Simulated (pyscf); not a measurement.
•C≡C–NH₂ (SMILES [C]#CN) -> •HC=C=NH (SMILES [CH]=C=N), a hydrogen shift (doublet surface; H–N broken, C–H formed). Single points on ωB97X-D3(BJ)/def2-SVP structures (PySCF, gas phase). MP2 and CC: frozen core, UHF for open shells. ΔMP2 is the change of the MP2 total energy from the triple- to the quadruple-zeta basis. Energies in eV from the reactant's lowest minimum found.

Small-basis levels: PySCF, no dispersion term, spherical d functions. AM1 to PM7: differences of heats of formation from MOPAC. GFN2-xTB: tblite. Open shells are spin-unrestricted. 

```
level                             barrier  reaction energy
--------------------------------  -------  ---------------
HF/3-21G                                …            -1.21
SVWN5/6-31G*                         2.56            -1.46
BP86/6-31G*                          2.56            -1.40
B3LYP/6-31G*                         2.80            -1.36
M06-2X/6-31G*                        2.90            -1.25
PBE/def2-SVP                         2.56            -1.38
GFN2-xTB                             2.48            -1.52
PM6                                  3.18            -1.17
PM7                                     …            -1.25
CCSD(T)/def2-TZVPP + ΔMP2(QZVPP)        …            -1.24
```

**Question.** What belongs in the gaps?

**Answer.** 
- HF/3-21G, barrier: 3.89
- PM7, barrier: 3.21
- CCSD(T)/def2-TZVPP + ΔMP2(QZVPP), barrier: 2.74

Against the last row the barrier runs from -0.26 (GFN2-xTB) to +1.14 eV (HF/3-21G). CCSD(T)/def2-TZVPP + ΔMP2(QZVPP) has limits of its own. At the saddle there is also a short C–H contact that neither side keeps, so another atom assists the step. •C≡C–NH₂ lies 2.53 eV over its isomer •H₂C–C≡N (electronic energy, ωB97M-D3(BJ)). •HC=C=NH lies 1.37 eV over its isomer •H₂C–C≡N (electronic energy, ωB97M-D3(BJ)). This is the saddle that the search found; another between the same sides may lie lower. The CCSD(T) − MP2 part came from the unnamed code, without density fitting, on the same reference. A UHF reference is spin-contaminated (<S²> up to 0.94), which harms MP2 most.
